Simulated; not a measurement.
Kinetic energies: the exact non-interacting value of the Kohn-Sham orbitals and orbital-free approximations, as 100 (|E| - |E exact|)/|E exact|, negative where the magnitude is too small. Species: Cd+ [Kr] 4d10 5s1; Rg [Rn] 5f14 6d10 7s1; Mc [Rn] 5f14 6d10 7s2 7p3; N4+ [He] 2s1; Mn2+ [Ar] 3d5. Method: non-relativistic Kohn-Sham, exchange-only PBE, spin-polarised, spherical densities, point nucleus; computed with a radial shooting solver on a logarithmic mesh with Libxc functionals. Every spin shell is full or empty, so the densities are truly spherical. Functionals are evaluated on that one density, not self-consistently.

\begin{tabular}{lrrrrr}
functional & Cd+ & Rg & Mc & N4+ & Mn2+ \\ \hline
exact (hartree) & 5464.23 & 40074.2 & 43581.9 & 48.2643 & 1148.90 \\
Thomas-Fermi & -5.35 & -4.14 & -4.10 & -9.94 & -6.63 \\
TF + vW/5 & +3.07 & +2.20 & +2.16 & +8.88 & +3.93 \\
LC94 & +0.08 & +0.04 & +0.04 & +0.33 & -0.01 \\
APBEK & +0.13 & +0.05 & +0.05 & +0.28 & +0.09 \\
revAPBEK & +0.31 & +0.17 & +0.16 & +1.10 & +0.36 \\
Thakkar & -0.55 & -0.86 & -0.87 & +0.53 & -0.39 \\
Pearson & -0.92 & -0.74 & -0.74 & -3.97 & -1.34 \\
LKT & +19.50 & +14.08 & +13.89 & +55.59 & +25.49 \\
DePristo-Kress & -0.08 & -0.20 & -0.21 & -0.12 & -0.08 \\
Ernzerhof & -0.39 & -0.45 & -0.45 & +3.30 & -0.30 \\
\end{tabular}

Cost: 5 timed runs behind this took 0.08 to 0.4 s of wall time each (median 0.23 s), on one thread (processor not recorded).
